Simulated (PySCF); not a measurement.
## From orbital energies to excitation energies

Compound: trans-Ti(THF)2F4, C₈H₁₆F₄O₂Ti (singlet state).
Bonds: Ti1–O2, Ti1–O15, Ti1–F28, Ti1–F29, Ti1–F30, Ti1–F31, O2–C3, O2–C6, C3–C4, C4–C5, C5–C6, O15–C16, O15–C19, C16–C17, C17–C18, C18–C19. Hydrogens: H7, H8 on C3; H9, H10 on C4; H11, H12 on C5; H13, H14 on C6; H20, H21 on C16; H22, H23 on C17; H24, H25 on C18; H26, H27 on C19.

Method: TDDFT CAM-B3LYP/def2-SVPD, vertical, gas phase, core orbitals frozen in the response (PySCF). Geometry: PBE0-D3(BJ)/def2-SVP; no solvent, vibrations or thermal averaging.

Orbital energies (eV): HOMO-3 -11.18, HOMO-2 -11.07, HOMO-1 -9.85, HOMO -9.81, LUMO -0.53, LUMO+1 -0.52, LUMO+2 -0.11.

Computed singlets:

```csv
state,E (eV),f
S1,5.81,0.0022
S2,5.83,0.0054
S3,5.92,0.097
S4,5.96,0.0026
S5,6.20,0.0003
S6,6.21,0.0002
S7,6.26,0.0001
S8,6.32,0.0002
S9,6.57,0.0001
S10,6.59,0.0000
S11,6.60,0.0002
S12,6.61,0.0001
S13,6.80,0.0059
S14,6.82,0.0019
S15,6.85,0.0082
```

Question: Which orbital pair leads each of S7 and S8, and how does its energy difference Δε compare with the excitation energy?

Answer: 

| state | leading configuration | weight | Δε (eV) | E (eV) | E − Δε (eV) | f | other configurations |
| --- | --- | --- | --- | --- | --- | --- | --- |
| S7 | HOMO→LUMO+2 | 0.92 | 9.70 | 6.26 | -3.44 | 0.0001 | – |
| S8 | HOMO-1→LUMO+2 | 0.94 | 9.74 | 6.32 | -3.42 | 0.0002 | – |

E − Δε runs from -3.44 to -3.42 eV. Among themselves, these states come in the order of their orbital differences.

H and L stand for HOMO and LUMO. The other states: S1 5.81 eV, f 0.0022, H→L (83%); S2 5.83 eV, f 0.0054, H-1→L+1 (44%), H→L+1 (43%); S3 5.92 eV, f 0.097, H-1→L (50%), H→L+1 (35%), H-1→L+1 (12%); S4 5.96 eV, f 0.0026, H-1→L+1 (41%), H-1→L (34%), H→L+1 (11%); S5 6.20 eV, f 0.0003, H-2→L (49%), H-4→L (22%), H-3→L (11%); S6 6.21 eV, f 0.0002, H-2→L+1 (47%), H-4→L+1 (22%), H-3→L+1 (11%); S9 6.57 eV, f 0.0001, H-6→L+1 (42%), H-5→L (23%), H-10→L+1 (13%); S10 6.59 eV, f 0.0000, H-5→L (22%), H-6→L (20%), H-5→L+1 (16%); S11 6.60 eV, f 0.0002, H-6→L (44%), H-10→L (23%), H-5→L (15%); S12 6.61 eV, f 0.0001, H-5→L+1 (44%), H-12→L+1 (19%), H-6→L+1 (15%); S13 6.80 eV, f 0.0059, H-2→L+2 (29%), H-4→L+2 (13%), H-7→L+1 (10%); S14 6.82 eV, f 0.0019, H-7→L (21%), H-6→L+2 (20%), H-11→L (14%); S15 6.85 eV, f 0.0082, H-2→L+2 (18%), H-5→L+2 (13%), H-7→L+1 (11%).

Triplets (Tamm–Dancoff): T1 5.67 eV, H→L+1 (57%), H→L (30%), H-1→L+1 (10%); T2 5.68 eV, H-1→L (45%), H→L (23%), H→L+1 (21%); T3 5.81 eV, H→L (42%), H-1→L (32%), H-1→L+1 (11%); T4 5.83 eV, H-1→L+1 (69%), H-1→L (20%).

Summed over the main configurations (up to three a state, each over 8%) of all 15 singlets, the electron leaves HOMO-1 with weight 2.75, HOMO with weight 2.64, HOMO-2 with weight 1.43 and HOMO-6 with weight 1.41.

Timing: the TDDFT CAM-B3LYP/def2-SVPD run behind this (31 atoms in its input) took 4.8 min of wall time on 2 threads of Intel Xeon 6975P-C, with a peak memory of 4.6 GiB. The host was shared, so the time is rough.
